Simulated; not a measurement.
Results of a calculation; reference values are marked as such.
Dispersion coefficients C6 (hartree bohr^6) between ground-configuration atoms and ions, from the Casimir-Polder integral (3/pi) of alpha_A(iw) alpha_B(iw). Level of theory: non-relativistic Kohn-Sham, exchange-only LDA, spin-polarised, spherical densities, point nucleus; open shells are filled with parallel spins first (spin-orbit coupling, left out, can overturn this in heavy ions) (a radial shooting solver on a logarithmic mesh with Libxc functionals). Response by self-consistent Sternheimer equations with the Hartree and adiabatic exchange-only LDA kernel. For heavy and open-shell atoms this level of theory can miss by tens of per cent.

C6,C,Co,He+,Sn,Cd,K,B3+,B+
C,61.79,,,,,,,
Co,167.3,488.2,,,,,,
He+,2.332,5.573,0.1278,,,,,
Sn,213.5,613.6,7.335,773.6,,,,
Cd,177.7,511.1,6.223,644.4,537.5,,,
K,361.4,1203,9.933,1475,1236,4021,,
B3+,0.1880,0.4396,0.01403,0.5891,0.5135,0.7075,0.002867,
B+,42.97,118.5,1.537,150.7,125.2,261.8,0.1199,30.11

Static polarisabilities (bohr^3): C ([He] 2s2 2p2) 14.87, Co ([Ar] 3d7 4s2) 56.99, He+ (1s1) 0.3317, Sn ([Kr] 4d10 5s2 5p2) 68.43, Cd ([Kr] 4d10 5s2) 57.58, K ([Ar] 4s1) 297.4, B3+ ([He]) 0.02108, B+ ([He] 2s2) 10.95. The combination rule 2 Ca Cb / ((alpha_b/alpha_a) Ca + (alpha_a/alpha_b) Cb) gives 1216 for K-Cd, against 1236 from the integral.

Timing: 8 timed runs behind this needed 0.18 to 3.8 s of wall time each (median 0.77 s), on one thread (processor not recorded).
